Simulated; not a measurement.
Results of a calculation; reference values are marked as such.
Db88+, 17 electrons, occupied as [Ne] 3s2 3p5.

Level of theory: scalar-relativistic Kohn-Sham, PBE, spin-unpolarised, spherical densities, finite nucleus; Fermi nuclear charge, rms radius 5.96 fm (estimated from 0.836 A^(1/3) + 0.57 fm) (a radial shooting solver on a logarithmic mesh with Libxc functionals).

Energy parts (eV):
total: -780884.34
kinetic: 1047724.57
electron-nucleus: -1880637.20
Hartree: 59638.16
exchange-correlation: -7609.88

Orbitals (lengths in bohr, moments of r in powers of bohr; <r^-3> diverges for s and p1/2):
orbital  occ.  eigenvalue (eV)  <r^-3>
1s          2        -170330.5       -
2s          2        -40355.83       -
2p          6        -33463.57   86920
3s          2        -15867.96       -
3p          5        -13915.89   25650
3d          0        -12800.13    2549
4s          0        -8292.546       -

The highest occupied level is 3p at -13915.9 eV. The density falls to 0.001 e/bohr^3 at r = 0.40 bohr. The electron density at the nucleus is 2.123e+07 e/bohr^3 (large components only). For comparison, the ionisation energy in NIST's Atomic Spectra Database is 13500 eV (theoretical). In exact Kohn-Sham theory the highest level is minus the ionisation energy, but local and semilocal functionals leave it too shallow, through self-interaction and a potential that decays too fast; potentials with the right tail come closer.

Beside tabulated values, note that spin-unpolarised runs miss the spin-polarisation part of the exchange energy of open shells, and scalar-relativistic runs lack spin-orbit coupling.

Run time: the calculation behind this needed 0.07 s on one thread (processor not recorded).
